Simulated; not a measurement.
Program: an electronic-structure code. Geometries: PBE0-D4/def2-TZVP. ΔE: electronic, gas phase. CBS: MP2 limit from def2 TZ/QZ plus the TZ coupled-cluster correction, frozen cores. DFT in def2-TZVPP. B3LYP here is the variant with VWN-RPA as its local correlation; programs differ in this. Elements past krypton have def2 core potentials. For I, In, Zr outer-core shells are correlated without core-valence functions, which leaves a few kJ/mol of doubt a bond. One conformer a species, not always the lowest.

`[F][Zr]([F])([I])[I]` + `C[N](C)[In]([Cl])[Cl]` → `C[N](C)[Zr]([F])([F])[I]` + `[Cl][In]([Cl])[I]`  (redistribution)

`[F][Zr]([F])([I])[I]`:

```xyz
5

F     1.431   -0.115    1.378
Zr    0.000    0.057    0.173
F    -1.425    0.913    1.047
I     0.778    1.535   -1.946
I    -0.784   -2.389   -0.651
```

`C[N](C)[In]([Cl])[Cl]`:

```xyz
12

C    -1.241   -0.730   -0.316
N    -0.041    0.019   -0.039
C     0.024    1.297   -0.700
In    1.391   -0.648    1.161
Cl    1.193   -2.709    2.182
Cl    3.277    0.626    1.548
H    -1.343   -0.937   -1.391
H    -2.139   -0.178   -0.001
H    -1.239   -1.688    0.208
H    -0.814    1.945   -0.403
H    -0.020    1.184   -1.793
H     0.951    1.821   -0.457
```

`C[N](C)[Zr]([F])([F])[I]`:

Cartesian coordinates in Å:
```
C -0.481 -1.414 0.400
N -0.140 -0.032 0.144
C -0.020 0.769 1.341
Zr 0.257 0.667 -1.674
F -0.747 -0.372 -2.913
F -0.130 2.530 -1.661
I 2.945 0.257 -2.045
H -0.571 -1.975 -0.534
H -1.440 -1.491 0.929
H 0.287 -1.901 1.014
H -0.960 0.777 1.907
H 0.770 0.380 1.997
H 0.229 1.805 1.096
```

`[Cl][In]([Cl])[I]`:

Cartesian coordinates in Å:
```
Cl -0.538 1.193 -1.928
In -0.026 0.046 0.001
Cl -0.707 0.987 1.989
I 1.271 -2.226 -0.062
```

| level | ΔE (kJ/mol) | difference from CCSD(T)/CBS |
| --- | --- | --- |
| r2SCAN-D4 | -69.2 | -2.1 |
| revPBE | -70.1 | -3.0 |
| PBE0 | -71.9 | -4.8 |
| B3LYP | -73.1 | -6.0 |
| LC-ωPBE | -68.3 | -1.2 |
| MP2/def2-TZVPP | -63.1 | 4.0 |
| SCS-MP2/def2-TZVPP | -65.5 | 1.6 |
| SCS-MP2/def2-QZVPP | -66.1 | 1.0 |
| MP2/CBS(def2) | -65.5 | 1.6 |
| CCSD/CBS(def2) | -71.0 | -3.9 |
| CCSD(T)/CBS | -67.1 | 0 |

Largest T1 diagnostic among the species: 0.015.

At CCSD(T), def2-SVP lies −21.9 kJ/mol from the extrapolated value and def2-TZVPP +2.4 kJ/mol. From BLYP to BHLYP (50 % exact exchange), in def2-TZVPP and without D4, ΔE moves by −5.5 kJ/mol.

CCSD(T)/CBS has its own doubt, a few kJ/mol and more with outer-core shells, so smaller differences from it don't rank the levels.

Wall times of runs on species here (4 to 13 atoms): LC-wPBE/def2-TZVPP single point (3 runs), 2.2 to 6 s each on 2 to 4 threads, plus one NVIDIA H100 GPU for 2 of the runs; r2SCAN-D4/def2-TZVPP single point (4 runs), 2.5 to 8.5 s each on 2 to 4 threads, plus one NVIDIA H100 GPU for 2 of the runs; PBE0-D4/def2-TZVP relaxation (4 runs), 14 s to 2.3 min each on 2 to 4 threads, plus one NVIDIA H100 GPU for 2 of the runs; PBE0-D4/def2-TZVP vibrational analysis (4 runs), 55 s to 3.8 min each on 2 to 4 threads, plus one NVIDIA H100 GPU for 2 of the runs. They ran on various AMD EPYC, Arm Neoverse and Intel Xeon processors. The hosts and some GPUs were shared, and the program was a development build.
